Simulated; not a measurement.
# Abstraction of F: GeF4 + AlHF → GeF3 + AlHF2

Species: GeF4 (tetrafluorogermane) `[F][Ge]([F])([F])[F]`, singlet; AlHF `[F][AlH]`, doublet; GeF3 `[F][Ge]([F])[F]`, doublet; AlHF2 `[F][AlH][F]`, singlet. A radical takes F: the energy is the difference in strength between the Ge–F bond broken and the Al–F bond made.

Shapes, held fixed at every level: PBE0-D4/def2-TZVP. Programs: an electronic-structure code. The zero-point and thermal change to 298 K, harmonic and unscaled (PBE0-D4/def2-TZVP), is +2.2 kJ/mol.

Estimate ΔH(298 K) of this reaction.

The highest level, CCSD(T)/def2-TZVPP, gives ΔH(298 K) = -116.2 kJ/mol; the levels span -139.5 to -108.4. The column of differences is taken from that level and isn't an error. No measured value is set beside it here. Open shells run unrestricted unless RO is named. Relativity is left out for Ge unless named. Correlated rows may include outer-core shells of Ge, which these sets cover unevenly. Core time is wall time times threads, on shared x86 and Arm servers, and rough.

```json
{"level": "HF/def2-TZVPP", "kind": "Hartree–Fock", "ΔH(298 K) (kJ/mol)": "-108.4", "less CCSD(T)/def2-TZVPP": "+7.8", "core time (sum over the molecules)": "–"}
{"level": "r2SCAN-D4/def2-TZVPP", "kind": "meta-GGA", "ΔH(298 K) (kJ/mol)": "-127.6", "less CCSD(T)/def2-TZVPP": "-11.4", "core time (sum over the molecules)": "23 s"}
{"level": "PBE0-D4/def2-TZVPP", "kind": "global hybrid", "ΔH(298 K) (kJ/mol)": "-122.7", "less CCSD(T)/def2-TZVPP": "-6.5", "core time (sum over the molecules)": "14 s"}
{"level": "r2SCAN0-D4/def2-TZVPP", "kind": "global hybrid", "ΔH(298 K) (kJ/mol)": "-122.2", "less CCSD(T)/def2-TZVPP": "-6.0", "core time (sum over the molecules)": "24 s"}
{"level": "wB97M-V/def2-TZVPP", "kind": "range-separated hybrid", "ΔH(298 K) (kJ/mol)": "-139.5", "less CCSD(T)/def2-TZVPP": "-23.3", "core time (sum over the molecules)": "48 s"}
{"level": "MP2/def2-TZVPP", "kind": "perturbation theory", "ΔH(298 K) (kJ/mol)": "-118.6", "less CCSD(T)/def2-TZVPP": "-2.4", "core time (sum over the molecules)": "–"}
{"level": "CCSD(T)/def2-SVP", "kind": "coupled cluster or CI", "ΔH(298 K) (kJ/mol)": "-114.5", "less CCSD(T)/def2-TZVPP": "+1.7", "core time (sum over the molecules)": "21 s"}
{"level": "CCSD(T)/def2-TZVPP", "kind": "coupled cluster or CI", "ΔH(298 K) (kJ/mol)": "-116.2", "less CCSD(T)/def2-TZVPP": "0.0", "core time (sum over the molecules)": "2 min"}
```

Wall times with 3 to 5 atoms in the input: CCSD(T)/def2-SVP single point (4 runs), 0.45 to 5.5 s each; PBE0-D4/def2-TZVPP single point (4 runs), 0.75 to 2.5 s each; r2SCAN0-D4/def2-TZVPP single point (4 runs), 0.95 to 4.6 s each; r2SCAN-D4/def2-TZVPP single point (4 runs), 0.95 to 4.2 s each; wB97M-V/def2-TZVPP single point (4 runs), 1.7 to 9 s each; CCSD(T)/def2-TZVPP single point (4 runs), 1.6 to 47 s each; PBE0-D4/def2-TZVP vibrational analysis (4 runs), 4.2 to 32 s each. They ran on 2 to 4 threads of Intel Xeon 6975P-C (where recorded). The times give a sense of scale, and aren't a controlled comparison. Some hosts were shared, and the program was a development build.
